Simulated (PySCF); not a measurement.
All values below come from PBE-D3(BJ)/def2-TZVP // PBE0-D3(BJ)/def2-SVP (PySCF 2.14.0). All species are isolated molecules in the gas phase. One relaxed conformer stands for a flexible species; it need not be the lowest. 

Reference species: [Ga(H)3(CH3OH)] (neutral, multiplicity 1).

| Property | Value |
|---|---|
| S1 oscillator strength | 0.001 |
| HOMO–LUMO gap | 5.20 eV |
| LUMO | -1.16 eV |

Changed species: [Ga(H)3(N(CH3)3)] (adduct with N(CH3)3; the reference has adduct with CH3OH).

Problem. Give the shifts of the S1 oscillator strength, HOMO–LUMO gap and LUMO.

Solution. the S1 oscillator strength goes up by 0.014, to 0.015; the HOMO–LUMO gap rises by 0.60 eV, to 5.80 eV; the LUMO increases by 0.74 eV, to -0.42 eV.
